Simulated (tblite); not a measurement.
Task: What does the GFN2-xTB structure of InChI=1S/C6H11OP/c1-8-4-2-6(7)3-5-8/h2-5H2,1H3 look like in three dimensions?

Result: 
```xyz
19
C6H11OP angstrom
C      2.551   -0.351    0.348
P      0.881    0.048    1.033
C     -0.083   -1.343    0.259
C     -1.576   -1.008    0.269
C     -1.870    0.194   -0.602
O     -2.598    0.135   -1.561
C     -1.172    1.471   -0.190
C      0.349    1.306   -0.233
H      3.220    0.484    0.543
H      2.511   -0.542   -0.724
H      2.940   -1.229    0.860
H      0.259   -1.516   -0.766
H      0.091   -2.256    0.835
H     -1.889   -0.782    1.292
H     -2.159   -1.856   -0.099
H     -1.479    1.725    0.828
H     -1.485    2.273   -0.863
H      0.669    0.994   -1.232
H      0.828    2.261   -0.003
```

Orientation and origin are arbitrary. Atoms count from 1 in this order. The 6-membered ring P2–C3–C4–C5–C7–C8 has internal angles of 94.3° to 115.1° (sum 651°, against 720° for a flat polygon); it is puckered, 0.29 Å rms from its mean plane, widest ring torsion 65°. P2 (phosphine phosphorus) is pyramidal (angles 98.8°, 98.8° and 94.3°, sum 291.8°, 0.93 Å off the plane of its three neighbours). Of the pairs four or more bonds apart, H10···H18 is among the closest relative to their van der Waals radii: 2.45 Å, 102 % of the sum of Bondi's values.

Bonds between heavy atoms (Å): C1–P2 1.849, P2–C3 1.862, C3–C4 1.530, C4–C5 1.513, C5=O6 1.205, C5–C7 1.513, C7–C8 1.530, P2–C8 1.862.

Structure optimised with GFN2-xTB, isolated species.

Point group: Cs (every atom within 0.08 Å of its image). Its GFN2-xTB frequencies are all real (lowest 62 cm⁻¹). One conformer, not necessarily the lowest (C1–P2–C3–C4 -161°, P2–C3–C4–C5 65°, C3–C4–C5–O6 119°, C4–C5–C7–C8 61°).

The numbers are calculated, not measured.

Wall time of the runs with 19 atoms in the input: GFN2-xTB geometry optimisation, 0.38 s; GFN2-xTB harmonic vibrations run, 1.1 s. They ran on one thread of Arm Neoverse N1. This isn't a like-for-like benchmark. The hosts were shared with other jobs, which can slow a run.
